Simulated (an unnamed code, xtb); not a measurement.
# Two structures of C4H9BSi

Structure X: a singlet given by its coordinates. Structure Y: `B/C=C/C=C/[SiH3]`, a singlet. Both are isolated molecules in the gas phase, relaxed with B3LYP/def2-SVP; the shapes shown needn't be the lowest conformers.

X (Å):

```xyz
15

C     0.7596    0.2278    0.8682
C     1.0152    0.4642    2.1731
C     1.7939   -0.3782    0.0210
C     1.6665   -0.4665   -1.3240
B    -0.6750    0.4813    0.2268
Si    0.1827    0.3053   -2.1239
H    -1.3678    1.3869    0.6355
H    -1.2775   -0.5174   -0.1171
H     1.9685    0.1813    2.6362
H     0.2760    0.9368    2.8263
H     2.7072   -0.7448    0.5103
H     2.4706   -0.9081   -1.9225
H    -0.8404   -0.5762   -2.7403
H    -0.4986    1.1898   -1.0255
H     0.5425    1.3708   -3.1092
```

Close contacts (Å): C1–C2 1.35, C1–C3 1.47, C1–B5 1.59, C3–C4 1.35, C4–Si6 1.85, B5–Si6 2.51, C2–H9 1.10, C2–H10 1.09, C3–H11 1.10, C4–H12 1.10, B5–H7 1.21, B5–H8 1.22, B5–H14 1.45, Si6–H13 1.48, Si6–H14 1.57, Si6–H15 1.50.

Y (Å):

| atom | x (Å) | y (Å) | z (Å) |
| --- | --- | --- | --- |
| C | -0.8576 | -0.6777 | 3.0210 |
| C | -0.8665 | -0.0614 | 1.8058 |
| C | -0.3126 | -0.6159 | 0.5815 |
| C | -0.3325 | 0.0171 | -0.6146 |
| B | -1.4647 | -0.0228 | 4.2710 |
| Si | 0.3766 | -0.6796 | -2.2054 |
| H | -1.4517 | -0.5755 | 5.3446 |
| H | -1.9685 | 1.0732 | 4.1799 |
| H | -0.3925 | -1.6721 | 3.0677 |
| H | -1.3233 | 0.9336 | 1.7232 |
| H | 0.1429 | -1.6113 | 0.6667 |
| H | -0.8001 | 1.0118 | -0.6466 |
| H | 0.9531 | -2.0286 | -1.9389 |
| H | -0.6896 | -0.7889 | -3.2453 |
| H | 1.4415 | 0.2217 | -2.7380 |

Task: Which of the two would you expect CCSD(T)/def2-SVP + ΔMP2/def2-TZVPP electronic energies to favour?

Result: Too close to call at this level: CCSD(T)/def2-SVP + ΔMP2/def2-TZVPP gives E(Y) − E(X) = −0.004 eV.

The same difference at several levels:

```
                             level        geometry  E(Y) − E(X) (eV)  departure from the last row (eV)  job, with rough time for the two
                    B3LYP/def2-SVP  B3LYP/def2-SVP              −0.232                            −0.228                optimisation, 71 s
                       HF/def2-SVP  B3LYP/def2-SVP              −0.613                            −0.609           part of the CCSD(T) run
                      MP2/def2-SVP  B3LYP/def2-SVP              −0.078                            −0.074           part of the CCSD(T) run
                  CCSD(T)/def2-SVP  B3LYP/def2-SVP              −0.096                            −0.092                      single point
CCSD(T)/def2-SVP + ΔMP2/def2-TZVPP  B3LYP/def2-SVP              −0.004                                                  single point, 91 s
```

The largest departure from CCSD(T)/def2-SVP + ΔMP2/def2-TZVPP is that of HF/def2-SVP, 0.609 eV. Levels run at GFN2-xTB geometries aren't shown. The last row adds to CCSD(T) the change of the MP2 difference between the two basis sets, here +0.092 eV.

With thermal terms from frequencies at re-optimised GFN2-xTB minima (ideal gas, soft modes damped towards free rotors, one conformer each, 298.15 K, 1 atm): on the last row, ΔE + ΔZPE = −0.013, ΔH = +0.015, ΔG = −0.061 eV.

The correlated steps freeze 10 core orbitals. Programs: unnamed code, xtb 6.7.1; the last row on 2 threads of Intel(R) Xeon(R) Processor @ 2.70GHz on a shared host.

Wall times with 15 atoms in the input: unnamed code (10 runs), 0.26 to 49 s each. They ran on 2 threads of Intel Xeon at 2.7 GHz. Each time covers all that its run computed. The machines were shared, so the times are rough. The unnamed code was a development build.
